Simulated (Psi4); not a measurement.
H6AgN2 (SMILES [NH3]->[Ag+]<-[NH3]), charge +1, singlet, at a GFN2-xTB geometry (such geometries of metal compounds can be far from the true shape) (core potentials on Ag); Psi4 with TPSS/def2-SVP.

A correct input:

Here is a job for Psi4.
```
memory 2 GB

molecule {
1 1
Ag   -0.00000000   -0.00000000    0.00000000
N    -1.24067725   -0.67082294    1.77286030
H    -1.65718678    0.11188149    2.27566513
H    -0.69325101   -1.19150804    2.45706103
H    -2.01203145   -1.27912100    1.50100505
N     1.24067725    0.67082294   -1.77286030
H     0.99615131    1.60911881   -2.08706888
H     1.12783478    0.06007285   -2.58104964
H     2.23848315    0.68955590   -1.56561269
}

set {
  basis def2-svp
}

energy('tpss')
print_variables()
```

It converges to -259.78391 Eh.

Edit:
```diff
-}
```

**Question.** Predict the outcome of the edited job.

**Answer.** The molecule block isn't closed. The program stops before any SCF cycle: `SyntaxError: '{' was never closed`.

Edit:
```diff
 1 1
-Ag   -0.00000000   -0.00000000    0.00000000
+Agx   -0.00000000   -0.00000000    0.00000000
```

**Question.** What happens when this is run?

**Answer.** The element symbol of atom 1 was typed as Agx. The program stops before any SCF cycle: `qcelemental.exceptions.NotAnElementError: Agx`.

Edit:
```diff
 1 1
-Ag   -0.00000000   -0.00000000    0.00000000
+Ag   -0.00000000   -0.00000000
```

**Question.** What does the program do after this edit?

**Answer.** The z coordinate of atom 1 was lost. The program stops before any SCF cycle: `qcelemental.exceptions.MoleculeFormatError: Unprocessable Molecule remnants under [psi4, xyz, xyz+, psi4+]:`.

Edit:
```diff
   basis def2-svp
+  e_conv df
 }
```

**Question.** What does the program do after this edit?

**Answer.** An option was typed that Psi4 doesn't have. The program stops before any SCF cycle: `Fatal Error: E_CONV is not a valid option.`.
